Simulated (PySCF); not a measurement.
Isomers of C5H6F2O2, one GFN2-xTB conformer each. Single-point energies are computed at PBE0/pcSseg-1 (PySCF, gas phase, no added dispersion term), electronic only.

```csv
SMILES,GFN2-xTB relative energy (kJ/mol)
O=C1CCO[C@H]1C(F)F,38.2
COC(=O)/C=C/C(F)F,74.1
CC(C)(C(=O)F)C(=O)F,13.1
FC1(F)OCC12COC2,101.3
O=C(F)CCCC(=O)F,0.0
FC(F)OC1=COCC1,43.9
```

Conformers: `[O:1]=[C:2]1[CH2:3][CH2:4][O:5][C@H:6]1[CH:7]([F:8])[F:9]` with O5–C6–C7–F8 79°, O1–C2–C3–C4 174°, C2–C3–C4–O5 24°, C3–C4–O5–C6 -33°, C4–O5–C6–C7 -91°; `[CH3:1][O:2][C:3](=[O:4])/[CH:5]=[CH:6]/[CH:7]([F:8])[F:9]` with C1–O2–C3–O4 0°, O2–C3–C5–C6 175°, C5–C6–C7–F8 7°; `[CH3:1][C:2]([CH3:3])([C:4](=[O:5])[F:6])[C:7](=[O:8])[F:9]` with C1–C2–C4–O5 8°, C1–C2–C7–O8 -113°; `[O:1]=[C:2]([F:3])[CH2:4][CH2:5][CH2:6][C:7](=[O:8])[F:9]` with O1–C2–C4–C5 -2°, C2–C4–C5–C6 65°, C4–C5–C6–C7 177°, C5–C6–C7–O8 1°; `[F:1][CH:2]([F:3])[O:4][C:5]1=[CH:6][O:7][CH2:8][CH2:9]1` with F1–C2–O4–C5 -169°, C2–O4–C5–C6 -14°.

Task: What does PBE0/pcSseg-1 give for the same structures?

Result: 
```json
{"SMILES": "O=C(F)CCCC(=O)F", "PBE0/pcSseg-1 E (Eh)": "-543.68626", "PBE0/pcSseg-1 (kJ/mol)": "0.0", "GFN2-xTB (kJ/mol)": "0.0", "point group": "C1"}
{"SMILES": "CC(C)(C(=O)F)C(=O)F", "PBE0/pcSseg-1 E (Eh)": "-543.68009", "PBE0/pcSseg-1 (kJ/mol)": "16.2", "GFN2-xTB (kJ/mol)": "13.1", "point group": "C2"}
{"SMILES": "COC(=O)/C=C/C(F)F", "PBE0/pcSseg-1 E (Eh)": "-543.63751", "PBE0/pcSseg-1 (kJ/mol)": "128.0", "GFN2-xTB (kJ/mol)": "74.1", "point group": "C1"}
{"SMILES": "O=C1CCO[C@H]1C(F)F", "PBE0/pcSseg-1 E (Eh)": "-543.63368", "PBE0/pcSseg-1 (kJ/mol)": "138.1", "GFN2-xTB (kJ/mol)": "38.2", "point group": "C1"}
{"SMILES": "FC(F)OC1=COCC1", "PBE0/pcSseg-1 E (Eh)": "-543.61037", "PBE0/pcSseg-1 (kJ/mol)": "199.3", "GFN2-xTB (kJ/mol)": "43.9", "point group": "C1"}
{"SMILES": "FC1(F)OCC12COC2", "PBE0/pcSseg-1 E (Eh)": "-543.59125", "PBE0/pcSseg-1 (kJ/mol)": "249.5", "GFN2-xTB (kJ/mol)": "101.3", "point group": "Cs"}
```

Both levels put the same isomer lowest; measured from each level's own lowest isomer, the values differ by up to 155.4 kJ/mol (FC(F)OC1=COCC1: 43.9 against 199.3). As drawn, the lowest has a C=O bond, which the highest lacks; the highest has a four-membered ring, two fluorines on one carbon and a quaternary carbon, which the lowest lacks. Neighbours about 10 kJ/mol apart or less (COC(=O)/C=C/C(F)F and O=C1CCO[C@H]1C(F)F) can change places with a better method, another conformer or zero-point energy.

Task: Which frontier levels, dipoles and rotational constants go with these structures?

Result: 
```csv
SMILES,"HOMO (eV, PBE0/pcSseg-1)",LUMO (eV),dipole (D),"A, B, C (MHz)"
O=C(F)CCCC(=O)F,-9.18,-0.79,3.25,"4166, 654.4, 613.5"
CC(C)(C(=O)F)C(=O)F,-9.26,-1.28,2.99,"2098, 1415, 1354"
COC(=O)/C=C/C(F)F,-8.38,-1.80,2.08,"4725, 642.8, 585.7"
O=C1CCO[C@H]1C(F)F,-7.50,-1.08,3.24,"2415, 1498, 1214"
FC(F)OC1=COCC1,-6.22,0.66,2.46,"4386, 900.7, 786.6"
FC1(F)OCC12COC2,-7.72,1.11,2.56,"2708, 1407, 1322"
```

Time and hardware: 6 timed runs behind this (PBE0/pcSseg-1 NMR shielding; inputs of 15 atoms) took 25 to 75 s of wall time each (median 33 s), on one thread of various Arm Neoverse and Intel Xeon processors (where recorded). Some hosts were shared with other jobs, which can slow a run.
